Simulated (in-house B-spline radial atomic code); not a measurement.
Inner levels of berkelium as electrons are removed. A shift is the extra binding of the orbital against the neutral atom ([Rn] 5f9 7s2). The density at the nucleus is averaged over the nuclear charge. Computed with a radial B-spline atomic code at the basis-set limit: Dirac-Hartree-Fock, average of the configuration, finite nuclei.

```csv
ion,configuration,shift of 4s1/2 (eV),shift of 2s1/2 (eV),shift of 3s1/2 (eV),radius of 4s1/2 (bohr),radius of 2s1/2 (bohr),radius of 3s1/2 (bohr),Σ<r²> (bohr²),change of density at nucleus (bohr⁻³)
Bk42+,[Kr] 4d10 4f9,1513.83,1659.71,1624.46,0.28622,0.051992,0.13521,3.2051,-18763.8
Bk43+,[Kr] 4d10 4f8,1589.17,1748.7,1713.31,0.28525,0.051994,0.13517,3.0716,-17871.7
Bk44+,[Kr] 4d10 4f7,1665.35,1839.17,1803.53,0.28428,0.051996,0.13512,2.9425,-16950.3
Bk45+,[Kr] 4d10 4f6,?,?,?,?,?,?,?,?
Bk46+,[Kr] 4d10 4f5,1820.22,2024.52,1988.01,0.28231,0.051999,0.13502,2.6963,-15019.3
Bk47+,[Kr] 4d10 4f4,?,?,?,?,?,?,?,?
Bk48+,[Kr] 4d10 4f3,1978.36,2215.74,2177.82,0.28031,0.052002,0.1349,2.4651,-12970.8
Bk49+,[Kr] 4d10 4f2,2058.65,2313.54,2274.71,0.27931,0.052004,0.13484,2.3547,-11902.5
Bk50+,[Kr] 4d10 4f1,2139.73,2412.81,2372.9,0.2783,0.052006,0.13477,2.2476,-10804.7
Bk51+,[Kr] 4d10,2221.61,2513.53,2472.4,0.27729,0.052008,0.1347,2.1437,-9677.27
Bk52+,[Kr] 4d9,2299.12,2619.29,2568.14,0.27641,0.052002,0.13461,2.0281,-8163.25
Bk53+,[Kr] 4d8,?,?,?,?,?,?,?,?
Bk54+,[Kr] 4d7,2455.83,2834.26,2762.28,0.27465,0.05199,0.13442,1.8037,-5053.99
Bk55+,[Kr] 4d6,2535.03,2943.48,2860.68,0.27377,0.051984,0.13432,1.6949,-3458.71
Bk56+,[Kr] 4d5,2614.79,3053.84,2959.96,0.2729,0.051978,0.13422,1.5882,-1836.38
Bk57+,[Kr] 4d4,2695.12,3165.36,3060.12,0.27203,0.051971,0.13411,1.4836,-187.18
Bk58+,[Kr] 4d3,2776,3278.02,3161.16,0.27116,0.051965,0.13401,1.381,1489.33
Bk59+,[Kr] 4d2,2857.44,3391.82,3263.08,0.27029,0.051958,0.1339,1.2804,3192.98
Bk60+,[Kr] 4d1,2939.43,3506.77,3365.87,0.26942,0.051951,0.13379,1.1817,4923.98
Bk61+,[Ar] 3d10 4s2 4p6,3021.99,3622.87,3469.54,0.26856,0.051944,0.13368,1.0849,6681.99
Bk62+,[Ar] 3d10 4s2 4p5,3099.71,3740.22,3572.66,0.26771,0.051933,0.13358,0.9899,6538.19
Bk63+,[Ar] 3d10 4s2 4p4,3177.85,3858.49,3676.47,0.26687,0.051923,0.13348,0.8963,6379.57
Bk64+,[Ar] 3d10 4s2 4p3,3256.42,3977.7,3780.95,0.26604,0.051912,0.13338,0.80409,6205.67
```

Q: Fill in the row of Bk45+.

A: shift of 4s1/2 (eV): 1742.37; shift of 2s1/2 (eV): 1931.11; shift of 3s1/2 (eV): 1895.1; radius of 4s1/2 (bohr): 0.2833; radius of 2s1/2 (bohr): 0.051997; radius of 3s1/2 (bohr): 0.13507; Σ<r²> (bohr²): 2.8174; change of density at nucleus (bohr⁻³): -15999.4.

Q: Fill in the row of Bk47+.

A: shift of 4s1/2 (eV): 1898.88; shift of 2s1/2 (eV): 2119.39; shift of 3s1/2 (eV): 2082.25; radius of 4s1/2 (bohr): 0.28131; radius of 2s1/2 (bohr): 0.052001; radius of 3s1/2 (bohr): 0.13496; Σ<r²> (bohr²): 2.5789; change of density at nucleus (bohr⁻³): -14009.8.

Q: Fill in the row of Bk53+.

A: shift of 4s1/2 (eV): 2377.2; shift of 2s1/2 (eV): 2726.2; shift of 3s1/2 (eV): 2664.77; radius of 4s1/2 (bohr): 0.27553; radius of 2s1/2 (bohr): 0.051996; radius of 3s1/2 (bohr): 0.13452; Σ<r²> (bohr²): 1.9148; change of density at nucleus (bohr⁻³): -6622.03.

Time and hardware: 24 timed runs behind this took 0.31 to 2.5 s of wall time each (median 0.69 s), on one thread (processor not recorded).
